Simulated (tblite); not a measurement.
Record of a relaxation.

C6H7NO (charge +1 and doublet state).
SMILES with atom numbers: `[CH2+:1][C:2]([C:3]#[N:4])[C:5](=[O:6])[CH2:7][CH3:8]` (hydrogens: H9, H10 on C1; H11, H12 on C7; H13, H14, H15 on C8)
Bond orders are those of one Lewis drawing.

Computed with GFN2-xTB (tblite), gas phase: L-BFGS steps from a force-field or distance-geometry start until the largest atomic force falls under 0.01 eV/Å. 5 of its 114 geometries are shown.

Step 0: E = -617.9288 eV, largest atomic force 4.503 eV/Å
```
atom  x, y, z in Å  |  force x, y, z in eV/Å
C1     -2.453   -0.873   -0.257    0.873   3.395   2.004
C2     -1.554    0.227    0.172   -1.485  -1.795  -3.853
C3     -1.630    1.411   -0.634   -1.315   3.004  -0.719
N4     -1.728    2.373   -1.309    0.504  -3.370   2.270
C5     -0.144   -0.200    0.279    1.502  -2.551   1.803
O6      0.119   -1.176    0.970   -1.221   1.307  -0.573
C7      0.986    0.470   -0.425    0.693  -0.207  -0.109
C8      2.276   -0.284   -0.052    0.611   0.260  -0.568
H9     -3.402   -0.955    0.264   -0.252   0.246  -0.355
H10    -2.256   -1.569   -1.030    0.667  -0.874  -0.058
H11     0.849    0.440   -1.517   -0.110   0.288   0.268
H12     1.107    1.493   -0.087   -0.449   0.401  -0.105
H13     2.977    0.419    0.437   -0.250  -0.329  -0.238
H14     2.766   -0.651   -0.966   -0.032   0.017   0.462
H15     2.081   -1.118    0.627    0.265   0.210  -0.227
```

Step 28: E = -620.2858 eV, largest atomic force 0.164 eV/Å
```
atom  x, y, z in Å  |  force x, y, z in eV/Å
C1     -2.480   -0.837   -0.324   -0.088   0.015  -0.032
C2     -1.490    0.045   -0.261   -0.083   0.015  -0.014
C3     -1.629    1.416   -0.583   -0.006   0.121  -0.030
N4     -1.815    2.519   -0.819    0.021  -0.105  -0.012
C5     -0.115   -0.374    0.271    0.131   0.098   0.012
O6     -0.033   -1.170    1.136    0.023  -0.068   0.013
C7      1.024    0.381   -0.418   -0.043  -0.033   0.042
C8      2.381   -0.240   -0.151    0.001   0.010  -0.007
H9     -3.479   -0.553   -0.641    0.077   0.049  -0.009
H10    -2.361   -1.880   -0.073    0.052  -0.046   0.004
H11     0.809    0.475   -1.488    0.016  -0.056   0.062
H12     0.943    1.393    0.005   -0.020  -0.052   0.043
H13     3.036    0.507    0.309   -0.014   0.027  -0.034
H14     2.843   -0.616   -1.060   -0.064  -0.002  -0.028
H15     2.359   -1.060    0.570   -0.004   0.028  -0.011
```

Step 56: E = -620.3692 eV, largest atomic force 0.137 eV/Å
```
atom  x, y, z in Å  |  force x, y, z in eV/Å
C1     -2.505   -0.854   -0.377    0.030   0.003  -0.073
C2     -1.491   -0.004   -0.253   -0.018   0.018   0.019
C3     -1.555    1.364   -0.622   -0.033  -0.006  -0.100
N4     -1.635    2.452   -0.959   -0.068   0.018   0.054
C5     -0.138   -0.435    0.320    0.060  -0.031  -0.040
O6     -0.050   -1.285    1.132    0.051  -0.056  -0.056
C7      1.000    0.415   -0.255   -0.032   0.037   0.067
C8      2.363   -0.219   -0.192   -0.051  -0.032  -0.007
H9     -3.467   -0.520   -0.750    0.024   0.030   0.013
H10    -2.439   -1.909   -0.158    0.063   0.019   0.072
H11     0.757    0.744   -1.266    0.001   0.043   0.000
H12     0.959    1.281    0.420   -0.040   0.110  -0.004
H13     3.095    0.594   -0.278    0.014  -0.022   0.011
H14     2.562   -0.875   -1.038   -0.041  -0.124   0.041
H15     2.538   -0.739    0.746    0.042  -0.008   0.002
```

Step 85: E = -620.4150 eV, largest atomic force 0.029 eV/Å
```
atom  x, y, z in Å  |  force x, y, z in eV/Å
C1     -2.475   -0.854   -0.380   -0.009   0.003   0.008
C2     -1.477    0.019   -0.284   -0.004  -0.002  -0.003
C3     -1.594    1.380   -0.658    0.001   0.028  -0.007
N4     -1.759    2.468   -0.966   -0.001  -0.025   0.009
C5     -0.118   -0.426    0.258   -0.001  -0.003   0.000
O6     -0.016   -1.366    0.964    0.002  -0.006   0.006
C7      1.020    0.476   -0.214    0.007   0.004  -0.009
C8      2.345   -0.237   -0.165    0.001   0.003   0.003
H9     -3.449   -0.547   -0.743    0.002   0.003  -0.001
H10    -2.372   -1.895   -0.112   -0.002  -0.002  -0.008
H11     0.808    0.874   -1.209   -0.007  -0.005   0.002
H12     0.984    1.310    0.503    0.000  -0.002   0.000
H13     3.118    0.481   -0.459    0.008   0.003   0.000
H14     2.414   -1.049   -0.890    0.002  -0.007   0.004
H15     2.565   -0.626    0.827    0.000   0.007  -0.003
```

Step 113: E = -620.4164 eV, largest atomic force 0.005 eV/Å
```
atom  x, y, z in Å  |  force x, y, z in eV/Å
C1     -2.485   -0.844   -0.388    0.002   0.001  -0.001
C2     -1.480    0.019   -0.275   -0.001  -0.001  -0.002
C3     -1.594    1.393   -0.602   -0.001   0.004  -0.003
N4     -1.759    2.491   -0.870    0.000  -0.004   0.002
C5     -0.115   -0.447    0.237    0.001   0.000   0.002
O6     -0.009   -1.392    0.934   -0.001  -0.002   0.001
C7      1.017    0.451   -0.257    0.002   0.000   0.000
C8      2.357   -0.225   -0.141   -0.002  -0.003   0.000
H9     -3.461   -0.519   -0.728    0.001   0.001   0.001
H10    -2.386   -1.895   -0.160    0.000  -0.001   0.000
H11     0.813    0.781   -1.279   -0.002   0.001   0.001
H12     0.948    1.328    0.404    0.003   0.000  -0.002
H13     3.118    0.487   -0.481    0.002   0.003   0.000
H14     2.454   -1.089   -0.800   -0.001   0.001   0.000
H15     2.576   -0.529    0.880   -0.003   0.001  -0.001
```

Q: Summarise the path.

A: The energy falls by 2.4876 eV from step 0 to step 113; nine tenths of that is first reached at step 17. It rises by more than 0.2 meV at step 51. The largest force goes from 4.503 to 0.005 eV/Å. Among the bonds C1–C2 changes most, from 1.483 to 1.329 Å; the atoms move by 0.578 Å rms after alignment.

Q: Follow the three bonds and two angles with the largest change from start to end.

A: 
| step | E above end (eV) | largest force (eV/Å) | C1–C2 (Å) | C2–C5 (Å) | C5=O6 (Å) | C2–C5–C7 (°) | O6–C5–C7 (°) |
| --- | --- | --- | --- | --- | --- | --- | --- |
| 0 | 2.4876 | 4.503 | 1.483 | 1.477 | 1.225 | 124.0 | 117.5 |
| 5 | 1.2960 | 1.505 | 1.338 | 1.582 | 1.172 | 115.9 | 127.6 |
| 10 | 0.7742 | 2.034 | 1.347 | 1.536 | 1.190 | 114.5 | 126.2 |
| 15 | 0.3073 | 2.114 | 1.334 | 1.561 | 1.178 | 111.8 | 129.4 |
| 20 | 0.1725 | 0.371 | 1.328 | 1.524 | 1.177 | 112.6 | 126.0 |
| 25 | 0.1387 | 0.189 | 1.327 | 1.542 | 1.179 | 111.8 | 128.4 |
| 29 | 0.1286 | 0.103 | 1.327 | 1.537 | 1.178 | 112.3 | 127.7 |
| 34 | 0.1235 | 0.116 | 1.327 | 1.539 | 1.179 | 111.8 | 127.9 |
| 39 | 0.1192 | 0.112 | 1.327 | 1.537 | 1.178 | 110.7 | 128.6 |
| 44 | 0.1144 | 0.152 | 1.327 | 1.530 | 1.178 | 110.1 | 128.2 |
| 49 | 0.0908 | 0.285 | 1.327 | 1.542 | 1.178 | 109.0 | 128.7 |
| 54 | 0.0541 | 0.350 | 1.329 | 1.528 | 1.179 | 111.2 | 126.9 |
| 59 | 0.0286 | 0.245 | 1.328 | 1.536 | 1.180 | 111.1 | 126.9 |
| 64 | 0.0132 | 0.199 | 1.329 | 1.530 | 1.178 | 111.5 | 126.8 |
| 69 | 0.0057 | 0.135 | 1.329 | 1.527 | 1.179 | 111.6 | 126.1 |
| 74 | 0.0022 | 0.041 | 1.330 | 1.529 | 1.179 | 112.1 | 126.5 |
| 79 | 0.0016 | 0.017 | 1.330 | 1.530 | 1.180 | 112.3 | 126.2 |
| 84 | 0.0014 | 0.016 | 1.330 | 1.529 | 1.179 | 112.3 | 126.3 |
| 88 | 0.0013 | 0.013 | 1.330 | 1.529 | 1.180 | 112.4 | 126.3 |
| 93 | 0.0012 | 0.010 | 1.330 | 1.530 | 1.180 | 112.4 | 126.2 |
| 98 | 0.0011 | 0.012 | 1.330 | 1.530 | 1.180 | 112.3 | 126.3 |
| 103 | 0.0009 | 0.026 | 1.330 | 1.529 | 1.179 | 112.2 | 126.4 |
| 108 | 0.0003 | 0.029 | 1.329 | 1.530 | 1.179 | 111.9 | 126.7 |
| 113 | 0.0000 | 0.005 | 1.329 | 1.530 | 1.179 | 112.0 | 126.5 |

The cost below is that of the whole relaxation. Time: 0.72 s of wall time. Hardware: one thread of an Arm Neoverse V1, no GPU, shared host with 32 logical CPUs at a one-minute load of 29.
